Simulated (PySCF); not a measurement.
H3Si2, charge +1, singlet, geometry from GFN2-xTB (a state made from the parent by changing its charge); TPSS/6-31G* run with PySCF.

This input is right and runs as meant.

The PySCF input:
```python
from pyscf import gto, scf, dft

mol = gto.Mole()
mol.atom = '''
    Si    1.367984   -0.020543   -0.008493
    Si   -1.053224    0.015816    0.006539
    H    -1.449686    1.406905   -0.249085
    H    -1.467673   -0.446887    1.337625
    H    -1.489278   -0.893843   -1.061182
'''
mol.basis = '6-31g*'
mol.charge = 1
mol.spin = 0
mol.verbose = 4
mol.build()

mf = dft.RKS(mol)
mf.xc = 'tpss'
mf.kernel()
```

It converges to -580.41035 Eh.

Edit:
```diff
 mf = dft.RKS(mol)
-mf.xc = 'tpss'
+mf.xc = 'tpss,lyp'
 mf.kernel()
```

Problem. What does the program do after this edit?

Solution. The correlation part of another functional was typed. The run ends without an error, but with the wrong result: -580.49139 Eh against -580.41035 Eh for the correct input (-50.85 kcal/mol). Signs: functional in use tpss,lyp in place of tpss.

Edit:
```diff
 mf = dft.RKS(mol)
-mf.xc = 'tpss'
+mf.xc = 'tpss,'
 mf.kernel()
```

Problem. What happens when this is run?

Solution. A comma was put behind the name, which keeps the exchange part alone. The run ends without an error, but with the wrong result: -579.33243 Eh against -580.41035 Eh for the correct input (676.4 kcal/mol). Signs: functional in use tpss, in place of tpss.
